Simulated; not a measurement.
Trial structure: TaF5 (intended: bonds Ta1–F2, Ta1–F3, Ta1–F4, Ta1–F5, Ta1–F6), every atom displaced at random, sigma 0.20 A.

```xyz
6

Ta    -0.1204    -0.3077    -0.2639
F      1.0485    -0.5855     0.9162
F     -1.0154     0.6129    -1.3723
F     -0.1685     1.8098     1.0595
F      1.2550    -0.2979    -1.0696
F     -0.9991    -1.2317     0.7300
```
Charge 0, spin multiplicity 3.

Problem. Where does a relaxation with B3LYP (VWN5)/def2-TZVP with def2 ECPs, unrestricted take it?

Solution. After 33 energy evaluations the energy has fallen by 168.1 kcal/mol and the intended bonds are there. The end point (Cs): minimum.

Final geometry:
```xyz
6

Ta    -0.0963    -0.0953    -0.1621
F      1.5613     0.7771     0.7394
F     -1.0159     0.3913    -1.7100
F     -0.0967     0.7779     1.7243
F      1.2703    -0.9263    -1.1554
F     -1.6226    -0.9248     0.5637
```

Another start of this set ends 3.21 kcal/mol lower at this level (same bonds; that end against this one: F–Ta 1.87/2.01/2.18 against 1.87/1.88/2.08 Å; sorted bond angles differing by up to 39°, perhaps another electronic state; Cs). At the end point <S²> = 2.01. On the way the run lingered on a plateau 3.42 kcal/mol above its end. Spin–orbit coupling is left out, which matters for heavy atoms. The multiplicity was held at 3; other spin states were not computed. TaF5 is a d0 molecule with a closed-shell singlet ground state (a trigonal bipyramid), so this triplet is an excited state, and the Cs shape, with two F atoms drawn close together, belongs to that state. Bonds are judged by distance (1.2 times the sum of covalent radii, 1.32 for bridging hydrogen, 1.5 where pieces are held stiffly; atoms across a flat four-ring of two O, N, S or halogen bridges, and doubly bridged s-block atoms, are not joined).
